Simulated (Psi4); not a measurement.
C2HO (SMILES [CH]=C=O), doublet, at a GFN2-xTB geometry. This geometry is nearly linear, whereas the ketenyl radical's true ground state is bent at the CH carbon.

The Psi4 input:
```
memory 2 GB

molecule {
0 2
  C     0.02096193   -0.29118014   -1.19660672
  C     0.00440730    0.00402097    0.01711055
  H     0.10767277   -0.53985429   -2.20994473
  O    -0.03248602    0.28285117    1.16086522
}

set basis def2-tzvp
set reference uhf
set freeze_core true
set mp2_type conv
set scf_type pk
set puream true
set d_convergence 1e-8

energy('mp2')
print_variables()
```

Problem. What is the computed number of basis functions (MP2/def2-TZVP in Psi4)?

Solution. 99

Problem. What is the computed MP2 correlation energy (MP2/def2-TZVP)?

Solution. -0.4908 Eh

Problem. Predict the SCF-reference <S^2> from MP2/def2-TZVP.

Solution. 0.826

Problem. Give the total energy at the level MP2/def2-TZVP.

Solution. -151.6378 Eh

These values belong to the state on which the SCF converged, which isn't shown to be the lowest.
